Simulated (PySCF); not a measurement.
Work out the structure from these simulated measurements.

Elements present: C, H, N and O. Monoisotopic mass: 131.0371 u.

| Property | Result |
| --- | --- |
| NMR, other nuclei | isotropic shieldings of nuclei other than C and H, by class: -62 (1 N), -356 (1 O) ppm [GIAO CAM-B3LYP/pcSseg-1] |
| Triplet | lowest triplet excitation (Tamm–Dancoff): 3.02 eV [TDA B3LYP/def2-SVPD] |
| 13C NMR | chemical shifts (computed TMS as zero) by class: 197.2 (1 C), 146.1 (1 C), 143.2 (2 C), 139.2 (2 C), 127.4 (1 C), 124.3 (1 C) ppm [GIAO CAM-B3LYP/pcSseg-1] |
| Rotational structure | rotational constants A, B, C: 5.036, 0.712, 0.624 GHz [PBE0-D3(BJ)/def2-SVP] |
| Valence photoelectron | vertical ionisation energy: 9.94 eV [ΔSCF B3LYP/def2-SVPD] |
| Polarisability | 105.3 au [B3LYP/def2-SVPD] |
| UV, strongest line | among the 10 lowest singlet transitions: S3 at 4.82 eV (257 nm, f = 0.441) [TDDFT B3LYP/def2-SVPD] |
| Dipole | 2.51 D [B3LYP/def2-SVPD] |

Gas-phase values; electronic properties from PySCF, density fitting. Levels stand in brackets. One conformer (not necessarily the lowest) at the PBE0-D3(BJ)/def2-SVP geometry, without solvent, vibrations or thermal averaging. NMR classes are plain means over equivalent atoms (diastereotopic ones count apart unless rotation or inversion swaps them), as if these changed places fast.

Problem. Which formula fits the mass and the elements?

Solution. C8H5NO (calculated 131.0371). No other formula that holds each of these elements comes within 0.0003 u with a fitting electron parity and a possible valence count.

Problem. Give a SMILES that accounts for the data.

Solution. Numbering: `[N:1]#[C:2][c:3]1[cH:4][cH:5][c:6]([CH:7]=[O:8])[cH:9][cH:10]1`. Its formula, C8H5NO, gives 7 degrees of unsaturation: 1 ring and 6 π bonds in the structure found (Kekulé form). 8 carbons fall into 6 classes; from least to most shielded: aldehyde carbon [C7] (197.2 ppm), substituted aromatic carbon [C6] (146.1 ppm), aromatic CH carbon [C4/C10] (143.2 ppm, 2 C), aromatic CH carbon [C5/C9] (139.2 ppm, 2 C, up to 5.0 ppm apart in this geometry), substituted aromatic carbon [C3] (127.4 ppm), nitrile carbon [C2] (124.3 ppm). The other shieldings belong to: -62 ppm, nitrile nitrogen [N1]; -356 ppm, aldehyde oxygen [O8]. The optimised geometry has point group Cs and is an asymmetric top. Structure: 4-formylbenzonitrile, `c1c(C#N)ccc(c1)C=O`. Computed isomers that give other values at the same levels: `N#CC(=O)c1ccccc1` (rotational constant A: 2.943 GHz; this holds for the one conformer computed). The assignments are read from this structure; whether some other isomer fits the data as well wasn't checked.

Conformer computed: `[N:1]#[C:2][c:3]1[cH:4][cH:5][c:6]([CH:7]=[O:8])[cH:9][cH:10]1`: C5–C6–C7–O8 1°.

Wall time of the runs with 15 atoms in the input: CAM-B3LYP/pcSseg-1 NMR shielding, 30 s; PBE0-D3(BJ)/def2-SVP geometry optimisation (2 runs), 42 to 65 s each; TDDFT B3LYP/def2-SVPD, 5.3 min. They ran on one thread (processor not recorded). This isn't a like-for-like benchmark.
